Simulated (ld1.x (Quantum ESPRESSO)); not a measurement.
Building the PAW potential for mendelevium (PBEsol, scalar-relativistic).

- Element: Md (Z = 101)
- Generator: ld1.x (Quantum ESPRESSO) 7.5
- Type: PAW
- Functional: PBEsol
- Relativity: scalar-relativistic
- Frozen core: [Xe] 4f14 5d10
- Valence charge: 23
- Reference configuration: 5f13 6s2 6p6 6d0 7s0 7p0 (charge +2)
- Partial waves: 6s (bound): rcut 1.55, rcutus 1.80 bohr; 7s (bound, empty): rcut 1.55, rcutus 1.80 bohr; 6p (bound): rcut 2.00, rcutus 2.35 bohr; 7p (bound, empty): rcut 2.00, rcutus 2.35 bohr; 6d (bound, empty): rcut 2.15, rcutus 2.30 bohr; 6d channel at 3.85 Ry: rcut 2.15, rcutus 2.30 bohr; 5f (bound): rcut 1.25, rcutus 1.30 bohr; 5f channel at 0.6 Ry: rcut 1.25, rcutus 1.30 bohr
- Local potential: all-electron potential smoothed inside 1.75 bohr (lloc = -1)
- Core correction: Bessel-smoothed model core inside 1.25 bohr
- Augmentation charge: BESSEL, radius 1.20 bohr

All-electron outer shells of the reference configuration (PBEsol, scalar-relativistic, ld1.x):

| shell | level (eV) | outermost node (bohr) | outermost maximum (bohr) |
| --- | --- | --- | --- |
| 5p | -306.96 | 0.35 | 0.60 |
| 5d | -156.34 | 0.37 | 0.67 |
| 6s | -77.15 | 0.65 | 1.12 |
| 6p | -40.28 | 0.75 | 1.38 |
| 5f | -20.34 | 0.36 | 0.81 |
| 7s | -15.80 | 1.46 | 2.81 |
| 6d | -12.90 | 0.89 | 2.09 |
| 7p | -9.91 | 1.89 | 3.80 |

Problem. Is the overlap operator S = 1 + Σ q|β⟩⟨β| positive definite (Bessel basis up to 400 Ry)?

Solution. No: its lowest eigenvalue is -0.030, in the p channel, so the generalised eigenproblem breaks down once the basis is large enough.

Its largest configuration-test error is +15 meV (5f13 6s2 6p6 6d0 7s2 7p0). Test run stopped at test 3 of 7 (negative rho).

The ghost test of this file was not conclusive. Its overlap operator is not positive definite in a basis up to 400 Ry (lowest eigenvalue p -0.03), so the file is unfit for use: the generalised eigenproblem breaks down once the basis is large enough, and its test numbers describe a broken file.

Timing: the run behind this needed 2.6 s of wall time on one thread (processor not recorded).
